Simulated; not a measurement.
Exchange energies: the exact (Fock) value of the Kohn-Sham orbitals and density-functional approximations, in hartree. Species: Tc2+ [Kr] 4d5; Cu+ [Ar] 3d10; Am [Rn] 5f7 7s2; Au+ [Xe] 4f14 5d10; Cs+ [Xe]. Method: non-relativistic Kohn-Sham, LDA (Slater exchange, Perdew-Wang correlation), spin-polarised, spherical densities, point nucleus; computed with a radial shooting solver on a logarithmic mesh with Libxc functionals. Every spin shell is full or empty, so the densities are truly spherical. Functionals are evaluated on that one density, not self-consistently.

functional      Tc2+       Cu+        Am       Au+       Cs+
exact       -123.965  -65.4006  -454.658  -337.868  -183.871
LDA          -117.54   -61.680   -438.72   -325.07   -175.26
B88          -124.00   -65.714   -454.97   -338.20   -183.90
PBE          -123.42   -65.390   -453.20   -336.82   -183.08
B86b         -123.97   -65.728   -454.65   -337.98   -183.83
G96          -124.37   -65.858   -456.86   -339.55   -184.52
TPSS         -123.69   -65.660   -452.57   -336.54   -183.26
SCAN         -124.22   -65.740   -454.74   -338.13   -184.13
Tao-Mo       -123.01   -65.275   -450.94   -335.15   -182.34

Cost: 5 timed runs behind this took 0.26 to 0.51 s of wall time each (median 0.32 s), on one thread (processor not recorded).
